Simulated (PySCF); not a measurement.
## Computed properties of NaF, SMILES [F][Na]

NaF, SMILES [F][Na]. The structure is a stationary point at B3LYP-D3(BJ)/def2-TZVPD. Other conformers were not sampled. All values are computed for the isolated molecule unless a solvent is named; none is compared with measurement here.

**Structure.** The optimised structure has C∞v symmetry. All 1 harmonic modes at B3LYP-D3(BJ)/def2-TZVPD (PySCF) are real, so it is a minimum.

**Vibrations.** The strongest infrared lines (harmonic, unscaled, degenerate partners summed) lie at 528 cm⁻¹ (66 km/mol, F 55 %, Na 45 %). The softest mode is at 528 cm⁻¹ and the zero-point energy is 0.8 kcal/mol.

**Electronic structure.** r2SCAN/def2-TZVPD (PySCF) places the frontier levels at -5.26 and -1.23 eV, a gap of 4.03 eV, and gives a dipole moment of 8.06 D and a mean polarisability of 14.2 bohr³. PBE/def2-TZVPD (PySCF) at the same geometry gives -5.08 and -2.01 eV, so its gap is 0.96 eV narrower. An orbital gap is neither the optical nor the fundamental gap.

**Excitations.** TDDFT-PBE0/def2-TZVPD (PySCF) has S1 at 4.23 eV (293 nm, f = 0.021, weak); the most intense of the 10 singlets computed lies at 4.59 eV (f = 0.04). Strengths of degenerate partners are summed. T1 (TDA) is at 4.15 eV. TDDFT-PBE/def2-TZVPD (PySCF) puts S1 at 3.09 eV. With TDDFT-PBE0 no vertical singlet excitation falls in the visible range (under 3.1 eV); the TDDFT-PBE S1 lies right at its edge.

**NMR.** GIAO shifts at B3LYP/pcSseg-2 (PySCF) (non-relativistic, atoms alike by connectivity averaged): ¹⁹F at -277.6 ppm against CFCl3.
